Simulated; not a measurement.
The gradient vanishes at this geometry of [AlH2Cl2]− (point group C2v).

```xyz
5

Al     0.1496     0.1496     0.0000
H      1.7841     0.0596     0.0000
H      0.0596     1.7841     0.0000
Cl    -2.1220     0.1287     0.0000
Cl     0.1287    -2.1220     0.0000
```
Charge -1, spin multiplicity 1.

Q: Minimum or saddle, according to PBE0/def2-TZVPD, restricted?

A: First-order saddle, 562i cm⁻¹. Vibrational wavenumbers (cm⁻¹): 562i, 203, 289, 391, 619, 729, 1010, 1618, 1725. The lowest imaginary mode moves mainly H2, H3. Stepping along it and relaxing lowers the energy by 40.7 kcal/mol: the bonds are kept, in a shape that is tetrahedral (that point against this one: Al–Cl 2.21 against 2.27 Å; sorted bond angles differing by up to 68°), and the point group is then C2v (minimum).
